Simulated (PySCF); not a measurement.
**Single point on HAt**

State: ¹Σ⁺ (singlet), closed shell.

An equivalent input (the run itself took its basis sets from the Basis Set Exchange, started from a PBE0 density and held the occupation σ 5α 5β, πx 3α 3β, πy 3α 3β, δx 1α 1β, δy 1α 1β):

```python
from pyscf import gto, scf, cc
mol = gto.M(atom='H 0 0 0; At 0 0 1.708', basis={'H': 'def2-SVPD', 'At': 'def2-SVPD'}, ecp={'At': 'def2-SVPD'},
            charge=0, spin=0, verbose=4, symmetry='C2v')
mf = scf.RHF(mol)
mf.irrep_nelec = {'A1': 12, 'A2': 2, 'B1': 6, 'B2': 6}
mf.conv_tol = 1e-9
mf.max_cycle = 60
mf.diis_space = 10
mf.kernel()
mycc = cc.CCSD(mf, frozen=[0, 1, 2, 3, 39, 40, 41, 42])
mycc.run(conv_tol=1e-7, conv_tol_normt=1e-5, max_cycle=80, diis_space=8)
et = mycc.ccsd_t()
```

The SCF ended at -261.92376531 hartree. The coupled-cluster part of the log:

```
******** <class 'pyscf.cc.ccsd.CCSD'> ********
CC2 = 0
CCSD nocc = 9, nmo = 35
frozen orbitals [0, 1, 2, 3, 39, 40, 41, 42]
max_cycle = 80
direct = 0
conv_tol = 1e-07
conv_tol_normt = 1e-05
diis_space = 8
diis_start_cycle = 0
diis_start_energy_diff = 1e+09
Init t2, MP2 energy = -262.047595119408  E_corr(MP2) -0.123829805140425
Init E_corr(CCSD) = -0.123829805140848
cycle = 1  E_corr(CCSD) = -0.131958188625561  dE = -0.00812838348  norm(t1,t2) = 0.0345489
cycle = 2  E_corr(CCSD) = -0.134864449408492  dE = -0.00290626078  norm(t1,t2) = 0.0118573
cycle = 3  E_corr(CCSD) = -0.136050265150013  dE = -0.00118581574  norm(t1,t2) = 0.00500702
cycle = 4  E_corr(CCSD) = -0.136156759962062  dE = -0.000106494812  norm(t1,t2) = 0.000904059
cycle = 5  E_corr(CCSD) = -0.136125468944506  dE = 3.12910176e-05  norm(t1,t2) = 0.000308546
cycle = 6  E_corr(CCSD) = -0.136126261109711  dE = -7.92165205e-07  norm(t1,t2) = 4.89287e-05
cycle = 7  E_corr(CCSD) = -0.136126930188967  dE = -6.69079257e-07  norm(t1,t2) = 1.0254e-05
cycle = 8  E_corr(CCSD) = -0.136126870996874  dE = 5.91920939e-08  norm(t1,t2) = 2.56636e-06
CCSD converged
E(CCSD) = -262.0598921852649  E_corr = -0.1361268709968736
CCSD(T) correction = -0.00317550229343948
```

T1 diagnostic 0.008, D1 0.019, 18 electrons correlated, 4 of the virtual orbitals (those above 20 hartree) left out.

Repeating this along the bond gives Re = 1.706 Å and ωe = 2129 cm⁻¹.

A point of this curve took 0.37 CPU seconds beside 0.079 for the integrals (shared host).

Correlated steps freeze 4 core orbitals. Spin–orbit coupling is left out, which matters for elements this heavy, above all for dissociation energies.
